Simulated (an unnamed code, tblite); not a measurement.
Cost and result up the ladder for Si4C (the lowest singlet isomer of a short search) (5 atoms). The state is a singlet with charge 0. Geometry: B3LYP-D4/def2-SVP.

```xyz
5

Si   -0.3481    1.4636    0.5977
Si    0.2667   -1.6892    0.9109
Si   -1.1184    0.5446   -1.4866
Si    1.5888    0.2035    0.2411
C    -0.3891   -0.5225   -0.2631
```

The unnamed code on 4 threads of Arm Neoverse V1 on a shared host; xTB runs through tblite. Times are rough, summed over both states, and most runs start from the orbitals of an earlier one. PBE0-D4/def2-TZVP serves as the yardstick here, not as an exact answer. The other state is a quintet at its own geometry, which has other bonds, so the gap mixes isomer and spin.

The xTB rows come from tblite. B3LYP takes the VWN-RPA correlation. Correlated methods freeze 21 core orbitals. The structure comes from a short search, and lower isomers may exist.

Run but left out: HF/STO-3G (singlet: restricted singlet, unstable in another Hartree–Fock run and untested here); HF/def2-TZVP, HF/def2-TZVPP (singlet: restricted singlet, unstable towards broken spin symmetry).

Correlated methods converge slowly with the basis.

xTB has no spin-polarisation term.

```
                         level  functions  wall time
                      GFN1-xTB         40          -
                      GFN2-xTB         40          -
PBE-D4/def2-TZVP (with forces)        179      5.1 s
                 MP2/def2-TZVP        179        6 s
             PBE0-D4/def2-TZVP        179      7.9 s
            B3LYP-D4/def2-TZVP        179      9.1 s
           r2SCAN-D4/def2-TZVP        179       13 s
```

(1) Estimate what each level gives for the quintet − singlet (eV).

## Answers

(1) 
| level | quintet − singlet (eV) | difference from PBE0-D4/def2-TZVP (eV) | remarks |
| --- | --- | --- | --- |
| GFN1-xTB | 3.80 | 1.19 | – |
| GFN2-xTB | 3.07 | 0.45 | – |
| PBE-D4/def2-TZVP (with forces) | 2.76 | 0.14 | – |
| MP2/def2-TZVP | 3.25 | 0.63 | restricted SCF unstable (singlet) |
| PBE0-D4/def2-TZVP | 2.62 | 0.00 | – |
| B3LYP-D4/def2-TZVP | 2.67 | 0.05 | – |
| r2SCAN-D4/def2-TZVP | 2.64 | 0.02 | – |
